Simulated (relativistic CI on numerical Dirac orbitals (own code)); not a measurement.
**Inner-shell lines of Rh24+**

Computed by Dirac-Coulomb-Breit CI, separate exchange-only KLI orbitals for each configuration, QED by a radiative potential, unscaled Slater integrals (own radial code, finite nucleus).

CI space (outside the closed core 1s2 2p6 3s2 3p6): 2s2 3d3, 2s 3d3 4p. Levels of other configurations are missing.

The table holds the strongest lines. The upper levels have an inner-shell vacancy. Auger decay, open to those above the ionisation limit, is not computed, and radiative decays to configurations outside the model are missing too. Absolute energies can be off by a few tenths of a per cent, so close lines can change order. LS names give the leading component, which can be well under half, for lower levels too. Brackets number the levels in order of energy.

```
  λ (Å)                     Upper                 Lower   A (s⁻¹)  gA (s⁻¹)
3.32193   2s 3d3 4p 4G°_11/2 [29]    2s2 3d3 4F_9/2 [4]  5.72e+12  6.86e+13
3.31843   2s 3d3 4p 4H°_13/2 [74]  2s2 3d3 2H_11/2 [12]  5.35e+12  7.50e+13
3.31842   2s 3d3 4p 4H°_11/2 [56]    2s2 3d3 2H_9/2 [8]  3.94e+12  4.73e+13
3.31784   2s 3d3 4p 4G°_11/2 [76]  2s2 3d3 2H_11/2 [12]  3.90e+12  4.68e+13
3.31214    2s 3d3 4p 4G°_9/2 [52]    2s2 3d3 4F_7/2 [3]  8.43e+12  8.43e+13
 3.3121    2s 3d3 4p 4P°_5/2 [89]    2s2 3d3 4P_5/2 [9]  8.07e+12  4.84e+13
3.31185    2s 3d3 4p 4F°_5/2 [54]    2s2 3d3 4F_7/2 [3]  1.05e+13  6.28e+13
3.31164   2s 3d3 4p 4G°_11/2 [64]    2s2 3d3 4F_9/2 [4]  6.61e+12  7.93e+13
3.31149    2s 3d3 4p 4G°_5/2 [39]    2s2 3d3 4F_3/2 [1]  1.05e+13  6.29e+13
3.31136    2s 3d3 4p 4D°_7/2 [67]    2s2 3d3 4F_9/2 [4]  7.54e+12  6.03e+13
3.31132    2s 3d3 4p 4F°_9/2 [68]    2s2 3d3 4F_9/2 [4]  8.99e+12  8.99e+13
3.31129    2s 3d3 4p 4F°_5/2 [47]    2s2 3d3 4F_5/2 [2]  8.31e+12  4.99e+13
3.31052  2s 3d3 4p 4H°_13/2 [125]  2s2 3d3 2H_11/2 [12]  3.54e+12  4.95e+13
 3.3095  2s 3d3 4p 2H°_11/2 [103]    2s2 3d3 2H_9/2 [8]  8.51e+12  1.02e+14
3.30949  2s 3d3 4p 2H°_11/2 [131]  2s2 3d3 2H_11/2 [12]  8.55e+12  1.03e+14
3.30935   2s 3d3 4p 2H°_9/2 [100]    2s2 3d3 2G_7/2 [7]  7.69e+12  7.69e+13
3.30911   2s 3d3 4p 2G°_7/2 [152]   2s2 3d3 2G_9/2 [14]  6.28e+12  5.02e+13
3.30899   2s 3d3 4p 2G°_9/2 [154]   2s2 3d3 2G_9/2 [14]  4.77e+12  4.77e+13
3.30887  2s 3d3 4p 2H°_11/2 [137]  2s2 3d3 2H_11/2 [12]  4.27e+12  5.12e+13
 3.3085   2s 3d3 4p 2H°_9/2 [112]    2s2 3d3 2H_9/2 [8]  9.34e+12  9.34e+13
3.30762   2s 3d3 4p 2D°_5/2 [180]   2s2 3d3 2F_7/2 [17]  8.74e+12  5.25e+13
3.30756   2s 3d3 4p 2G°_7/2 [181]   2s2 3d3 2F_5/2 [16]  7.30e+12  5.84e+13
3.30754   2s 3d3 4p 2G°_9/2 [183]   2s2 3d3 2F_7/2 [17]  8.82e+12  8.82e+13
3.30732   2s 3d3 4p 2F°_7/2 [185]   2s2 3d3 2F_7/2 [17]  7.76e+12  6.21e+13
3.30728   2s 3d3 4p 2F°_5/2 [186]   2s2 3d3 2F_5/2 [16]  1.03e+13  6.18e+13
3.30724  2s 3d3 4p 2I°_13/2 [149]  2s2 3d3 2H_11/2 [12]  8.44e+12  1.18e+14
3.30639   2s 3d3 4p 2F°_7/2 [124]    2s2 3d3 2H_9/2 [8]  6.94e+12  5.55e+13
3.30631   2s 3d3 4p 2F°_7/2 [224]   2s2 3d3 2D_5/2 [19]  1.19e+13  9.54e+13
3.30584   2s 3d3 4p 4G°_7/2 [127]    2s2 3d3 2G_7/2 [7]  5.55e+12  4.44e+13
3.30577   2s 3d3 4p 2F°_5/2 [226]   2s2 3d3 2D_3/2 [18]  1.45e+13  8.67e+13
3.30187  2s 3d3 4p 2H°_11/2 [191]   2s2 3d3 2G_9/2 [14]  5.90e+12  7.08e+13
3.30159   2s 3d3 4p 2G°_9/2 [196]   2s2 3d3 2G_9/2 [14]  5.34e+12  5.34e+13
3.30113   2s 3d3 4p 2G°_9/2 [210]   2s2 3d3 2F_7/2 [17]  5.11e+12  5.11e+13
3.30033  2s 3d3 4p 2I°_13/2 [188]  2s2 3d3 2H_11/2 [12]  6.14e+12  8.59e+13
3.29747  2s 3d3 4p 4G°_11/2 [155]    2s2 3d3 4F_9/2 [4]  4.12e+12  4.94e+13
```

Time and hardware: the run behind this took 0.66 s (wall time) on one thread (processor not recorded).
